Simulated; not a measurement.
Consider the cleavage of the B–Ga bond: `[BH2][GaH][O]CC` + `CB[SiH2]S` → `BS[SiH2]BC` + `CC[O][GaH2]`.

Gas-phase electronic energies from the program, PBE0-D4/def2-TZVP geometries. CCSD(T)/CBS is the MP2 limit (def2-TZVPP, def2-QZVPP) plus CCSD(T) − MP2 in def2-TZVPP, frozen cores. DFT in def2-TZVPP. For Ga outer-core shells are correlated without core-valence functions, which leaves a few kJ/mol of doubt a bond. Scalar relativity is left out up to krypton. Each species was taken in one conformer, which may not be the lowest.

```csv
level,ΔE (kJ/mol),difference from CCSD(T)/CBS
PBE-D4,-108.7,-9.5
r2SCAN-D4,-108.7,-9.5
ωB97M-V,-103.2,-4.0
B2PLYP,-102.1,-2.9
PBE,-104.9,-5.7
PBE0,-101.9,-2.7
HF/def2-TZVPP,-88.3,10.9
MP2/def2-TZVPP,-108.7,-9.5
SCS-MP2/def2-TZVPP,-102.8,-3.6
CCSD/def2-TZVPP,-96.1,3.1
CCSD(T)/def2-TZVPP,-101.2,-2.0
HF/def2-QZVPP,-89.0,10.2
MP2/def2-QZVPP,-107.8,-8.6
SCS-MP2/def2-QZVPP,-102.3,-3.1
HF/CBS(def2),-89.1,10.1
MP2/CBS(def2),-106.7,-7.5
CCSD(T)/CBS,-99.2,0
```

Largest T1 diagnostic among the species: 0.014.

In def2-TZVPP, CCSD(T) changes the Hartree–Fock value by −12.9 kJ/mol (the triples alone add −5.1 kJ/mol) and MP2 changes it by −20.4 kJ/mol. The D4 term adds −6.2 kJ/mol with B3LYP and −3.3 kJ/mol with PBE0; it sums over pairs of atoms, weighted by their polarisabilities, and B3LYP, whose exchange is more repulsive, gets the larger term.

B3LYP here is the variant with VWN-RPA as its local correlation; programs differ in this.

CCSD(T)/CBS has its own doubt, a few kJ/mol and more with outer-core shells, so smaller differences from it don't rank the levels.

Wall-clock times of runs on species here (11 to 13 atoms): PBE-D4/def2-TZVPP single point (4 runs), 2.3 to 7.5 s each on 2 to 4 threads, plus one NVIDIA H100 GPU for one of the runs; CCSD(T)/def2-TZVPP single point (4 runs), 18 s to 6.7 min each on 2 to 4 threads, plus one NVIDIA H100 GPU for one of the runs. They ran on various AMD EPYC and Arm Neoverse processors (where recorded). Some hosts and some GPUs were shared with other jobs. The program was a development build.
